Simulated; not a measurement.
Relaxation of Cl3Cu3 (start arrangement: ladder, atoms in the order Cu-Cl-Cu-Cl-Cu-Cl). Method: PBE0-D3(BJ)/def2-TZVP, restricted.

Input:
```yaml
crystal:
  periodic: [false, false, false]
  atoms:
    - { symbol: Cu, position_ang: [-1.1616, -2.3232, 0.0] }
    - { symbol: Cl, position_ang: [1.1616, -2.3232, 0.0] }
    - { symbol: Cu, position_ang: [1.1616, 0.0, 0.0] }
    - { symbol: Cl, position_ang: [-1.1616, 0.0, 0.0] }
    - { symbol: Cu, position_ang: [-1.1616, 2.3232, 0.0] }
    - { symbol: Cl, position_ang: [1.1616, 2.3232, 0.0] }
basis:
  gaussian: { orbitals: def2-TZVP }
hamiltonian:
  xc: pbe0
  dispersion: d3bj
magnetization:
  spin_polarized: false
relax:
  f_tol: 0.004
  max_steps: 150
  escape_saddle: false
```

Output:

```
[...]
mean field evaluation 8: about -171465.0312 eV, gradient 2.5e-1 eV
mean field evaluation 16: about -171465.2799 eV, gradient 2.7e-3 eV
mean field -171465.27988893 eV, -6301.2328125773 hartree, gradient 6.6e-5 eV, S^2 0.000000; 0 other end points of the search recorded, 0 dependent functions left out
the calculation of the forces begins
reference -171465.27992994 eV, -6301.2328140841 hartree; 69, 69 occupied and 177, 177 virtual orbitals, 2197 factors
relax step   1: F+E_penalty+E_count = -171465.57657654 eV  Δ(F+E_penalty+E_count) = +0.000e0 eV  max|allowed force component| = 1.642e0 eV/Å  Δτ_max = 0.0000 Å  (38 SCF iters, accepted)
these checks for a lower state are left out or cut short: starts, cluster_reference, orbital_swaps, neighbouring_geometries, increment
integrals: 0.46 GiB planned
2197 factors; integrals over basis functions are off by at most 3.9e-4 eV
mean field: 2.45 GiB planned
mean field -171465.66186357 eV, -6301.2468498864 hartree, gradient 2.3e-5 eV, S^2 0.000000; 0 other end points of the search recorded, 0 dependent functions left out
the calculation of the forces begins
reference -171465.66190499 eV, -6301.2468514084 hartree; 69, 69 occupied and 177, 177 virtual orbitals, 2197 factors
relax step   2: F+E_penalty+E_count = -171465.95789862 eV  Δ(F+E_penalty+E_count) = -3.813e-1 eV  max|allowed force component| = 1.146e0 eV/Å  Δτ_max = 0.1921 Å  (39 SCF iters, accepted)
these checks for a lower state are left out or cut short: starts, cluster_reference, orbital_swaps, neighbouring_geometries, increment
integrals: 0.46 GiB planned
2197 factors; integrals over basis functions are off by at most 3.5e-4 eV
mean field: 2.45 GiB planned
mean field evaluation 32: about -171465.5793 eV, gradient 9.5e0 eV
mean field -171466.02331337 eV, -6301.2601329215 hartree, gradient 3.3e-5 eV, S^2 0.000000; 0 other end points of the search recorded, 0 dependent functions left out
the calculation of the forces begins
reference -171466.02335495 eV, -6301.2601344493 hartree; 69, 69 occupied and 177, 177 virtual orbitals, 2197 factors
relax step   3: F+E_penalty+E_count = -171466.32241402 eV  Δ(F+E_penalty+E_count) = -3.645e-1 eV  max|allowed force component| = 9.205e-1 eV/Å  Δτ_max = 0.1948 Å  (39 SCF iters, accepted)
these checks for a lower state are left out or cut short: starts, cluster_reference, orbital_swaps, neighbouring_geometries, increment
integrals: 0.46 GiB planned
2197 factors; integrals over basis functions are off by at most 2.7e-4 eV
mean field: 2.45 GiB planned
mean field -171466.31229417 eV, -6301.2707527701 hartree, gradient 2.2e-5 eV, S^2 0.000000; 0 other end points of the search recorded, 0 dependent functions left out
the calculation of the forces begins
reference -171466.31233573 eV, -6301.2707542973 hartree; 69, 69 occupied and 177, 177 virtual orbitals, 2197 factors
relax step   4: F+E_penalty+E_count = -171466.61166392 eV  Δ(F+E_penalty+E_count) = -2.892e-1 eV  max|allowed force component| = 7.201e-1 eV/Å  Δτ_max = 0.1952 Å  (40 SCF iters, accepted)
these checks for a lower state are left out or cut short: starts, cluster_reference, orbital_swaps, neighbouring_geometries, increment
integrals: 0.47 GiB planned
2197 factors; integrals over basis functions are off by at most 2.6e-4 eV
mean field: 2.46 GiB planned
mean field -171466.64874360 eV, -6301.2831170584 hartree, gradient 2.2e-5 eV, S^2 0.000000; 0 other end points of the search recorded, 0 dependent functions left out
the calculation of the forces begins
reference -171466.64878523 eV, -6301.2831185884 hartree; 69, 69 occupied and 177, 177 virtual orbitals, 2197 factors
relax step   5: F+E_penalty+E_count = -171466.94978372 eV  Δ(F+E_penalty+E_count) = -3.381e-1 eV  max|allowed force component| = 6.864e-1 eV/Å  Δτ_max = 0.1956 Å  (39 SCF iters, accepted)
these checks for a lower state are left out or cut short: starts, cluster_reference, orbital_swaps, neighbouring_geometries, increment
integrals: 0.47 GiB planned
2197 factors; integrals over basis functions are off by at most 3.5e-4 eV
mean field: 2.46 GiB planned
mean field -171466.99817894 eV, -6301.2959585702 hartree, gradient 2.1e-5 eV, S^2 0.000000; 0 other end points of the search recorded, 0 dependent functions left out
the calculation of the forces begins
reference -171466.99822076 eV, -6301.2959601073 hartree; 69, 69 occupied and 177, 177 virtual orbitals, 2197 factors
relax step   6: F+E_penalty+E_count = -171467.30022374 eV  Δ(F+E_penalty+E_count) = -3.504e-1 eV  max|allowed force component| = 7.692e-1 eV/Å  Δτ_max = 0.1934 Å  (39 SCF iters, accepted)
these checks for a lower state are left out or cut short: starts, cluster_reference, orbital_swaps, neighbouring_geometries, increment
integrals: 0.47 GiB planned
2197 factors; integrals over basis functions are off by at most 3.6e-4 eV
mean field: 2.48 GiB planned
mean field evaluation 64: about -171466.8592 eV, gradient 1.1e1 eV
mean field -171467.32794859 eV, -6301.3080773815 hartree, gradient 2.1e-5 eV, S^2 0.000000; 0 other end points of the search recorded, 0 dependent functions left out
the calculation of the forces begins
reference -171467.32799053 eV, -6301.3080789228 hartree; 69, 69 occupied and 177, 177 virtual orbitals, 2197 factors
relax step   7: F+E_penalty+E_count = -171467.63204993 eV  Δ(F+E_penalty+E_count) = -3.318e-1 eV  max|allowed force component| = 5.020e-1 eV/Å  Δτ_max = 0.1949 Å  (38 SCF iters, accepted)
these checks for a lower state are left out or cut short: starts, cluster_reference, orbital_swaps, neighbouring_geometries, increment
integrals: 0.47 GiB planned
2197 factors; integrals over basis functions are off by at most 3.3e-4 eV
mean field: 2.48 GiB planned
mean field -171467.56328841 eV, -6301.3167259602 hartree, gradient 3.7e-5 eV, S^2 0.000000; 0 other end points of the search recorded, 0 dependent functions left out
the calculation of the forces begins
reference -171467.56333017 eV, -6301.3167274950 hartree; 69, 69 occupied and 177, 177 virtual orbitals, 2197 factors
relax step   8: F+E_penalty+E_count = -171467.86965922 eV  Δ(F+E_penalty+E_count) = -2.376e-1 eV  max|allowed force component| = 2.587e-1 eV/Å  Δτ_max = 0.2000 Å  (37 SCF iters, accepted)
these checks for a lower state are left out or cut short: starts, cluster_reference, orbital_swaps, neighbouring_geometries, increment
integrals: 0.48 GiB planned
2197 factors; integrals over basis functions are off by at most 3.3e-4 eV
mean field: 2.49 GiB planned
mean field -171467.62939256 eV, -6301.3191552431 hartree, gradient 2.2e-5 eV, S^2 0.000000; 0 other end points of the search recorded, 0 dependent functions left out
the calculation of the forces begins
reference -171467.62943426 eV, -6301.3191567756 hartree; 69, 69 occupied and 177, 177 virtual orbitals, 2197 factors
relax step   9: F+E_penalty+E_count = -171467.93676301 eV  Δ(F+E_penalty+E_count) = -6.710e-2 eV  max|allowed force component| = 2.504e-2 eV/Å  Δτ_max = 0.1427 Å  (38 SCF iters, accepted)
these checks for a lower state are left out or cut short: starts, cluster_reference, orbital_swaps, neighbouring_geometries, increment
integrals: 0.48 GiB planned
2197 factors; integrals over basis functions are off by at most 3.3e-4 eV
mean field: 2.49 GiB planned
mean field -171467.62977597 eV, -6301.3191693332 hartree, gradient 3.3e-5 eV, S^2 0.000000; 0 other end points of the search recorded, 0 dependent functions left out
the calculation of the forces begins
reference -171467.62981768 eV, -6301.3191708659 hartree; 69, 69 occupied and 177, 177 virtual orbitals, 2197 factors
relax step  10: F+E_penalty+E_count = -171467.93705633 eV  Δ(F+E_penalty+E_count) = -2.933e-4 eV  max|allowed force component| = 2.394e-3 eV/Å  Δτ_max = 0.0076 Å  (40 SCF iters, accepted)
integrals: 0.48 GiB planned
2197 factors; integrals over basis functions are off by at most 3.3e-4 eV
mean field: 2.49 GiB planned
mean field evaluation 96: about -171467.3272 eV, gradient 8.4e-1 eV
mean field -171467.62977597 eV, -6301.3191693332 hartree, gradient 3.4e-5 eV, S^2 0.000000; 1 other end points of the search recorded, 0 dependent functions left out
the calculation of the forces begins
reference -171467.62981768 eV, -6301.3191708659 hartree; 69, 69 occupied and 177, 177 virtual orbitals, 2197 factors
Total energy: -171467.93709803 eV, -6301.3304632106 hartree
Atom 0 at    -0.756853    -1.311035    -0.000000 Å, force     0.002394     0.001196    -0.000000 eV/Å
Atom 1 at     1.247982    -2.161582     0.000000 Å, force    -0.000789     0.001315     0.000000 eV/Å
Atom 2 at     1.513271     0.000000    -0.000000 Å, force    -0.001149     0.000000    -0.000000 eV/Å
Atom 3 at    -2.495530    -0.000000     0.000000 Å, force    -0.002061     0.000000    -0.000000 eV/Å
Atom 4 at    -0.756853     1.311035    -0.000000 Å, force     0.002394    -0.001196     0.000000 eV/Å
Atom 5 at     1.247982     2.161582     0.000000 Å, force    -0.000789    -0.001315    -0.000000 eV/Å
Dipole moment:    -0.000376    -0.000000    -0.000000 e Å
```

Vibrations at the relaxed geometry, end of the output:

```
mean field -171467.62980538 eV, -6301.3191704137 hartree, gradient 1.0e-6 eV, S^2 0.000000; 0 other end points of the search recorded, 0 dependent functions left out
the calculation of the forces begins
reference -171467.62984708 eV, -6301.3191719464 hartree; 69, 69 occupied and 177, 177 virtual orbitals, 2187 factors
Total energy: -171467.93710137 eV, -6301.3304633332 hartree
Atom 0 at    -0.756853    -1.311035     0.000000 Å, force     0.002400     0.001202    -0.000000 eV/Å
Atom 1 at     1.247982    -2.161582     0.000000 Å, force    -0.000788     0.001309     0.000000 eV/Å
Atom 2 at     1.513271     0.000000     0.000000 Å, force    -0.001156    -0.000000    -0.000000 eV/Å
Atom 3 at    -2.495530     0.000000     0.000000 Å, force    -0.002069     0.000000     0.000000 eV/Å
Atom 4 at    -0.756853     1.311035     0.000000 Å, force     0.002400    -0.001202    -0.000000 eV/Å
Atom 5 at     1.247982     2.161582     0.000000 Å, force    -0.000788    -0.001309     0.000000 eV/Å
Dipole moment:    -0.000375     0.000000     0.000000 e Å
Vibrations: 79.09 79.10 110.17 110.98 110.99 154.82 221.17 221.24 306.45 313.27 381.81 381.90 cm⁻¹, zero-point energy 0.153180 eV
```

Outcome: the atoms rearrange to a network that is planar, 9 bonds (3 Cl with 2 neighbours, 3 Cu with 4 neighbours); minimum. Bonds are judged by distance (1.2 times the sum of covalent radii, 1.32 for bridging hydrogen, 1.5 where pieces are held stiffly; atoms across a flat four-ring of two O, N, S or halogen bridges, and doubly bridged s-block atoms, are not joined).
